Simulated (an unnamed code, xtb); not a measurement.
One start, two levels: hexafluoroethane (intended: SMILES FC(F)(F)C(F)(F)F), torsions set: F1-C2-C5-F6 = -60 deg.

```xyz
8

F     -0.1010     0.3090    -1.7298
C      0.0611     0.6325    -0.4525
F     -0.8644     1.5252    -0.1245
F      1.2561     1.1936    -0.3101
C     -0.0600    -0.6329     0.4514
F     -1.2561    -1.1926     0.3082
F      0.8639    -1.5287     0.1282
F      0.1005    -0.3060     1.7291
```
Charge 0, spin multiplicity 1.

With GFN2-xTB (xtb) the first stationary point (minimum) lies 0.01 kJ/mol below the start; the intended bonds are there; point group D3d.

Q: What does PBE0-D3(BJ)/def2-TZVP, restricted in the unnamed code give from the same start?

A: The same connectivity: the first stationary point (minimum) lies 1.25 kJ/mol below the start; the intended bonds are there; point group D3d.
Bonds (Å): F1–C2 1.325, C2–F3 1.325, C2–F4 1.325, C2–C5 1.549, C5–F6 1.325, C5–F7 1.325, C5–F8 1.325; angles (°): F1–C2–F3 109.1, F1–C2–F4 109.1, F1–C2–C5 109.8, F3–C2–F4 109.1, F3–C2–C5 109.8, F4–C2–C5 109.8, C2–C5–F6 109.8, C2–C5–F7 109.8, C2–C5–F8 109.8, F6–C5–F7 109.1, F6–C5–F8 109.1, F7–C5–F8 109.1.  Bonds are judged by distance (1.2 times the sum of covalent radii, 1.32 for bridging hydrogen, 1.5 where pieces are held stiffly; atoms across a flat four-ring of two O, N, S or halogen bridges, and doubly bridged s-block atoms, are not joined).
